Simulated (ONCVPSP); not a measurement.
# thorium: one change to an ONCV potential, before and after

ONCVPSP 4.0.1 input, shortened (lines: element, Z, core and valence counts, functional; n l f; lmax; l rc ep ncon nbas qcut; lloc lpopt rc5 dvloc0; l nproj debl; icmod fcfact rcfact), PBEsol, scalar-relativistic:

```
  Th 90.00   13    3  -116133      upf
    1    0    2.00
    2    0    2.00
    2    1    6.00
    3    0    2.00
    3    1    6.00
    3    2   10.00
    4    0    2.00
    4    1    6.00
    4    2   10.00
    4    3   14.00
    5    0    2.00
    5    1    6.00
    5    2   10.00
    6    0    2.00
    6    1    6.00
    6    2    1.00
    3
    0    1.75    0.00    4    8    3.90
    1    2.00    0.00    4    7    5.00
    2    3.60    0.00    4    9    4.90
    3    3.60    0.07    4    7    3.50
    4    5    1.65    0.00
    0    2    3.90
    1    2    1.30
    2    1    1.90
    3    2    2.10
    2    0.55    0.95
```

In the p channel the program set the typed energies aside and used -1.664, 0.250 Ha. In the f channel the program set the typed energies aside and used -0.953, 0.050 Ha.

All-electron outer shells of the reference configuration (PBEsol, scalar-relativistic, ld1.x):

| shell | level (eV) | outermost node (bohr) | outermost maximum (bohr) |
| --- | --- | --- | --- |
| 6p | -45.27 | 0.92 | 1.67 |
| 6d | -22.86 | 1.12 | 2.25 |

Change: p: rc 2.66. In the p channel the program set the typed energies aside and used -1.664, 0.050 Ha. In the f channel the program set the typed energies aside and used -0.953, 0.050 Ha.

Cutoffs: the cutoffs (Ha) at which the residual kinetic energy of the hardest occupied pseudo-wave falls to 1 and 0.1 mHa per electron; they do not see the model core or the augmentation charge, which bear on the density cutoff. Errors are all-electron minus pseudo energies relative to the spin-unpolarised reference configuration.

**Question.** How do hardness, ghosts and transferability respond?

**Answer.** The potential gets neither clearly harder nor softer (49 Ha and 59 Ha → 49 Ha and 59 Ha); the s channel sets the loose cutoff, while the largest relative change is in p, which becomes softer; the errors of the 4 common tests hardly move; neither file shows a bound ghost.

| quantity | base | changed |
| --- | --- | --- |
| cutoff, loose | 49 Ha | 49 Ha |
| cutoff, tight | 59 Ha | 59 Ha |
| loose cutoff by channel | s 49 Ha, p 12 Ha, d 4.9 Ha | s 49 Ha, p 7.9 Ha, d 4.9 Ha |
| bound ghosts | none | none |
| GHOST(+) flags under 300 eV | s at 29.1 eV, p at 95.7 eV | s at 29.1 eV, p at 69.8 eV |
| error for 6s2 6p6 6d2 7s2, meV [ΔE -37.95 eV] | +36 | +37 |
| error for 6s2 6p6 6d2 7s1, meV [ΔE -31.01 eV] | +24 | +24 |
| error for 6s2 6p6 6d2, meV [ΔE -18.81 eV] | +1.8 | +1.6 |
| error for 6s2 6p6 6d1 7s2, meV [ΔE -31.72 eV] | +30 | +32 |
| s: phases at 1.78 bohr within 0.05 rad from the reference energy up to (Ha; the scan ends near 5) | 3.2 | 3.2 |
| d: phases at 3.64 bohr within 0.05 rad from the reference energy up to (Ha; the scan ends near 5) | -0.3 | -0.3 |
| f: phases at 3.64 bohr within 0.05 rad from the reference energy up to (Ha; the scan ends near 5) | 0.9 | 0.9 |
| rms error of d²Exc/dni dnj with the model core, mHa | 0.89 | 0.90 |

Two timed runs behind this needed 4.8 s of wall time each, on one thread (processor not recorded).
